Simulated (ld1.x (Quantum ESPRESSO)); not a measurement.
# Scattering properties, PAW potential for protactinium (Pa)

* Element: protactinium
* Generator: ld1.x (Quantum ESPRESSO) 7.5
* Type: PAW
* Functional: PBE
* Relativity: scalar-relativistic
* Frozen core: [Xe] 4f14 5d10 6s2
* Valence charge: 11
* Reference configuration: 5f2 6p6 6d1 7s0 7p0 (charge +2)
* Partial waves: 7s (bound, empty): rcut 2.05, rcutus 2.85 bohr; 7s channel at -0.5 Ry: rcut 2.05, rcutus 2.85 bohr; 6p (bound): rcut 2.55, rcutus 3.20 bohr; 7p (bound, empty): rcut 2.55, rcutus 3.20 bohr; 6d (bound): rcut 3.40, rcutus 4.40 bohr; 6d channel at 4.2 Ry: rcut 3.40, rcutus 4.40 bohr; 5f (bound): rcut 1.00, rcutus 1.25 bohr; 5f channel at 1.95 Ry: rcut 1.00, rcutus 1.25 bohr
* Local potential: all-electron potential smoothed inside 2.80 bohr (lloc = -1)
* Core correction: Bessel-smoothed model core inside 1.10 bohr
* Augmentation charge: BG, radius 0.85 bohr

The phase is arctan(r·u′/u) with u = r·R(r), unwrapped; energies in Ry, scanned from -5 to 5 Ry. A pole is an energy at which the radial function vanishes at the test radius. The pseudo phase is shifted by a multiple of π to meet the all-electron one at the reference energy, and phase errors are pseudo minus all-electron; the curves can meet again beyond the range given. Levels narrower than the energy grid can be missing from the lists of poles. Where the grid stepped over a known ghost or core level, its pole and its step of π were put in at the level’s energy.

```csv
channel,radius (bohr),reference energy (Ry),"poles, all-electron","poles, pseudo",unbroken range about the reference energy with phases within 0.05 rad,phase error 1 Ry above the reference energy (rad)
s,4.75,-1.08,"-4.30, -0.78, 1.87","-0.78, 1.47, 4.07",-4.3 to 0.3,-0.002
d,4.75,-1.03,"-0.93, 1.10, 4.33","-1.00, -0.41, 4.33",-1.0 to -1.0,-1.740
f,4.75,-1.11,"-1.10, 0.57, 2.99","-1.10, 0.57, 2.99",below 4.4,+0.003
```

Note: ghost state, extra bound levels that the all-electron valence spectrum of the same l lacks: d at -12.3 eV (s, p not tested). A true bound ghost makes a file unfit for plane-wave use. Its overlap operator is not positive definite in a basis up to 400 Ry (lowest eigenvalue s -0.01, p -0.20), so the file is unfit for use: the generalised eigenproblem breaks down once the basis is large enough, and its test numbers describe a broken file.

Phases in the d channel:

```tsv
E (Ry)	all-electron	pseudo
-5.00	1.468	1.468
-4.74	1.465	1.464
-4.48	1.461	1.460
-4.22	1.457	1.456
-3.96	1.452	1.451
-3.70	1.447	1.445
-3.44	1.441	1.438
-3.18	1.434	1.430
-2.92	1.426	1.420
-2.66	1.416	1.407
-2.40	1.403	1.390
-2.14	1.386	1.366
-1.88	1.362	1.326
-1.62	1.323	1.250
-1.36	1.232	1.016
-1.10	0.002	-0.689
-0.84	-1.677	-4.465
-0.58	-1.834	-4.660
-0.32	-2.047	-4.731
-0.06	-2.836	-4.774
0.20	-4.181	-4.808
0.46	-4.507	-4.840
0.72	-4.624	-4.875
0.98	-4.690	-4.921
1.24	-4.738	-4.987
1.50	-4.782	-5.105
1.76	-4.835	-5.375
2.02	-4.915	-6.198
2.28	-5.101	-7.172
2.54	-6.034	-7.504
2.80	-7.392	-7.638
3.06	-7.642	-7.709
3.32	-7.731	-7.755
3.58	-7.779	-7.788
3.84	-7.811	-7.813
4.10	-7.835	-7.835
4.36	-7.856	-7.856
4.62	-7.875	-7.878
4.88	-7.896	-7.905
```

Timing: the run behind this took 1.8 s of wall time on one thread (processor not recorded).
